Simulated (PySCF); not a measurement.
CH3Te, charge +1, singlet, geometry from GFN2-xTB (a state made from the parent by changing its charge) (core potentials on Te). Base run: B3LYP/def2-SV(P) in PySCF.

PySCF was given this input:
```python
from pyscf import gto, scf, dft

mol = gto.M(
    atom='''
C    -1.785852   -0.113509    0.031210
Te    0.329673    0.016821   -0.004335
H    -2.161481   -0.847544   -0.699403
H    -2.169326   -0.241435    1.056043
H    -2.097054    0.895318   -0.318501
''',
    basis='def2-sv(p)',
    ecp={'Te': 'def2-sv(p)'},
    charge=1,
    spin=0,
    verbose=5,
)

mf = dft.RKS(mol)
mf.xc = 'b3lyp'
mf.kernel()
```

Variants of this job, named by their change:

| change | ΔE vs base (µEh) | grid points | electrons on the grid |
|---|---|---|---|
| base | 0.0 | 65504 | 32.00000 |
| small_rho_cutoff = 0 | 0.0 | 65504 | 32.00000 |
| grids.becke_scheme = stratmann | -0.6 | 65504 | 32.00000 |
| grids.atom_grid = (150, 974) | -1.1 | 398736 | 32.00000 |
| grids.atom_grid = (30, 110) | -173 | 12288 | 32.00006 |
| grids.prune = off | 0.0 | 109184 | 32.00000 |
| grids.prune = dft.gen_grid.treutler_prune | -0.3 | 59168 | 32.00000 |
| grids.level = 1 | 5.7 | 20624 | 32.00001 |
| grids.level = 0 | 7588 | 5776 | 31.99854 |
| grids.level = 5 | -1.5 | 160424 | 32.00000 |
| grids.atom_grid = (99, 590) | 0.0 | 159728 | 32.00000 |
